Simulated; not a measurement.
Reaction (formal exchange of groups at the Si–C bond): `NC[SiH]([SiH3])S` + `OCF` → `F[SiH]([SiH3])S` + `NCCO`

Isolated molecules relaxed with PBE0-D4/def2-TZVP; ΔE leaves out vibrations. CCSD(T)/CBS is the MP2 limit (def2-TZVPP, def2-QZVPP) plus CCSD(T) − MP2 in def2-TZVPP, frozen cores. This one scheme is used for every species. Functionals use def2-TZVPP. B3LYP here is the variant with VWN-RPA as its local correlation; programs differ in this. Each species was taken in one conformer, which may not be the lowest.

`NC[SiH]([SiH3])S`:

```xyz
14

N    -0.566    1.243   -2.059
C    -0.926    0.583   -0.816
Si    0.598    0.373    0.271
Si    0.128   -0.865    2.200
S     2.165   -0.614   -0.830
H     0.163    0.729   -2.538
H    -1.357    1.313   -2.686
H    -1.624    1.215   -0.254
H    -1.420   -0.397   -0.930
H     1.188    1.697    0.597
H    -0.189   -2.268    1.812
H     1.307   -0.877    3.105
H    -1.042   -0.310    2.936
H     1.574   -1.821   -0.808
```

`OCF`:

Cartesian coordinates in Å:
```
O 0.836 -0.174 -0.665
C -0.108 -0.066 0.322
F -1.344 -0.490 -0.124
H 0.666 0.489 -1.341
H -0.245 0.965 0.671
H 0.196 -0.724 1.137
```

`F[SiH]([SiH3])S`:

```xyz
9

F     2.004    0.963   -0.282
Si    1.025   -0.189    0.256
Si   -1.149    0.669    0.346
S     1.091   -1.913   -0.984
H     1.564   -0.656    1.556
H    -2.021   -0.312    1.044
H    -1.192    1.971    1.061
H    -1.642    0.856   -1.046
H     0.319   -1.389   -1.952
```

`NCCO`:

```xyz
11

N    -0.829    0.379    1.214
C     0.417    0.485    0.476
C     0.221   -0.011   -0.933
O    -0.079   -1.395   -0.865
H    -1.133   -0.587    1.205
H    -0.698    0.643    2.182
H     0.718    1.537    0.431
H     1.254   -0.076    0.923
H    -0.604    0.546   -1.395
H     1.135    0.163   -1.517
H    -0.403   -1.683   -1.720
```

(1) Is it downhill or uphill in electronic energy at CCSD(T)/CBS, and by how much? (An estimate is asked.)

(2) What do these levels give: r2SCAN-D4, PBE0-D4, B3LYP-D4, B2PLYP, PBE, HF/def2-TZVPP, MP2/def2-TZVPP, CCSD(T)/def2-TZVPP, HF/def2-QZVPP, MP2/def2-QZVPP, MP2/CBS(def2), CCSD/CBS(def2)? (Best estimate.)

Largest T1 diagnostic among the species: 0.013.

## Answers

(1) The program gave: Downhill: ΔE = -39.6 kcal/mol.

(2) The program gave: r2SCAN-D4 -37.4, PBE0-D4 -35.6, B3LYP-D4 -37.1, B2PLYP -39.2, PBE -35.2, HF/def2-TZVPP -40.9, MP2/def2-TZVPP -39.6, CCSD(T)/def2-TZVPP -38.4, HF/def2-QZVPP -41.6, MP2/def2-QZVPP -40.5, MP2/CBS(def2) -40.8, CCSD/CBS(def2) -40.3 kcal/mol.

From PBE to PBE0 (25 % exact exchange), in def2-TZVPP and without D4, ΔE moves by −1.3 kcal/mol. In def2-TZVPP, CCSD(T) changes the Hartree–Fock value by +2.5 kcal/mol (the triples alone add +0.7 kcal/mol) and MP2 changes it by +1.3 kcal/mol. The D4 term adds +1.5 kcal/mol with B3LYP and +0.9 kcal/mol with PBE0; it sums over pairs of atoms, weighted by their polarisabilities, and B3LYP, whose exchange is more repulsive, gets the larger term.

Wall times of runs on species here (6 to 14 atoms): PBE0-D4/def2-TZVPP single point (4 runs), 0.9 to 7.5 s each on 2 threads, plus one NVIDIA H100 GPU for one of the runs; r2SCAN-D4/def2-TZVPP single point (4 runs), 1.6 to 9.1 s each on 2 threads, plus one NVIDIA H100 GPU for one of the runs; MP2/def2-QZVPP single point (3 runs), 4.3 to 20 s each on 2 threads, plus one NVIDIA H100 GPU for one of the runs; CCSD(T)/def2-TZVPP single point (4 runs), 6 to 69 s each on 2 threads, plus one NVIDIA H100 GPU for 2 of the runs; PBE0-D4/def2-TZVP relaxation (4 runs), 6.5 to 79 s each on 2 threads, plus one NVIDIA H100 GPU for one of the runs; PBE0-D4/def2-TZVP vibrational analysis (3 runs), 24 s to 4.9 min each on 2 threads. They ran on AMD EPYC 7R13 or Intel Xeon at 2.8 GHz (where recorded). Some hosts and some GPUs were shared, so the times are rough. The program was a development build.
